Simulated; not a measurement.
Task: The mean radii <r> (bohr) of the occupied orbitals of an atom or ion are listed with their occupations. Method: Dirac Kohn-Sham, relativistic LDA (MacDonald-Vosko exchange, VWN5 correlation), spin-unpolarised, spherical densities, finite nucleus; Fermi nuclear charge, rms radius of each element as measured or else 0.836 A^(1/3) + 0.57 fm; computed with a radial shooting solver on a logarithmic mesh with Libxc functionals.

orbital  occ.      <r>
1s1/2       2  0.01077
2s1/2       2  0.04421
2p1/2       2  0.03480
2p3/2       4  0.04722
3s1/2       2   0.1163
3p1/2       2   0.1080
3p3/2       4   0.1301
3d3/2       4   0.1111
3d5/2       6   0.1173
4s1/2       2   0.2495
4p1/2       2   0.2453
4p3/2       4   0.2863
4d3/2       4   0.2780
4d5/2       6   0.2892
4f5/2       6   0.2686
4f7/2       8   0.2739
5s1/2       2   0.4936
5p1/2       2   0.5027
5p3/2       4   0.5794
5d3/2       4   0.6102
5d5/2       6   0.6322
6s1/2       2   0.9398
5f5/2       5   0.7054
6p1/2       2   0.9815
6p3/2       4    1.111

Name the element and its charge. Open shells, if any, fill j = l - 1/2 first.

Result: Z = 107, bohrium, charge +16: Bh16+ in [Rn] 5f5. The 1s radius gives Z: for a bare nucleus <r> = (2 gamma + 1)/(2Z) with gamma = sqrt(1 - (Z/c)^2), 0.01051 bohr for Z = 107, and screening makes it slightly larger (0.01077 here). The occupations add up to 91, and the charge is Z minus that.

Run time: the calculation behind this needed 0.18 s on one thread (processor not recorded).
